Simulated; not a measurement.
Values are calculated unless marked as measured or tabulated.
All-electron atom: Db I in [Rn] 5f14 6d3 7s2 (the NIST ground configuration).

Code: a radial shooting solver on a logarithmic mesh with Libxc functionals. Model: Dirac Kohn-Sham, RPBE, spin-unpolarised, spherical densities, point nucleus; open shells fill j = l - 1/2 first.

Energy parts (Ry):
| part | energy |
|---|---|
| total | -79588.3180 |
| kinetic | 107823.4769 |
| electron-nucleus | -215144.9469 |
| Hartree | 28972.4555 |
| exchange-correlation | -1239.3035 |

Orbitals (lengths in bohr, moments of r in powers of bohr; <r^-3> diverges for s and p1/2; r(max) is where P^2 peaks; r(90%) holds 90 % of the orbital's charge):
orbital,occ.,eigenvalue (Ry),<r^-3>,r(max),r(90%)
1s1/2,2,-11893.47,-,0.006164,0.0208
2s1/2,2,-2343.246,-,0.03894,0.0727
2p1/2,2,-2266.018,-,0.02651,0.0621
2p3/2,4,-1707.935,57750,0.03735,0.0784
3s1/2,2,-615.3418,-,0.1112,0.177
3p1/2,2,-580.8223,-,0.1021,0.169
3p3/2,4,-447.8273,15210,0.1232,0.199
3d3/2,4,-397.2997,2742,0.09371,0.177
3d5/2,6,-372.9148,1928,0.09904,0.185
4s1/2,2,-168.6432,-,0.2464,0.367
4p1/2,2,-152.6272,-,0.2416,0.367
4p3/2,4,-115.7406,4315,0.2809,0.423
4d3/2,4,-91.66219,751.0,0.2672,0.423
4d5/2,6,-85.35081,510.8,0.2777,0.438
4f5/2,6,-53.64221,135.5,0.2296,0.425
4f7/2,8,-51.83996,124.3,0.2340,0.433
5s1/2,2,-40.34971,-,0.4966,0.726
5p1/2,2,-33.58817,-,0.5050,0.750
5p3/2,4,-23.62862,1156,0.5816,0.869
5d3/2,4,-14.03351,176.2,0.6090,0.956
5d5/2,6,-12.58801,117.1,0.6320,0.996
6s1/2,2,-6.08777,-,1.022,1.58
6p1/2,2,-3.96114,-,1.096,1.76
6p3/2,4,-2.29914,175.8,1.311,2.17
5f5/2,6,-1.76390,19.25,0.7160,1.39
5f7/2,8,-1.51962,17.13,0.7311,1.43
7s1/2,2,-0.44696,-,2.660,4.68
6d3/2,3,-0.22984,10.44,1.774,3.99
6d5/2,0,-0.15177,5.836,1.921,4.59

The highest occupied level is 6d3/2 at -3.127 eV. Summed over all electrons, <r^2> = 86.64 bohr^2, which gives a Langevin (diamagnetic) susceptibility term of -68.6 x 10^-6 cm^3/mol. The density falls to 0.001 e/bohr^3 at r = 4.87 bohr.

Timing: the run behind this took 0.23 s on one thread (processor not recorded).
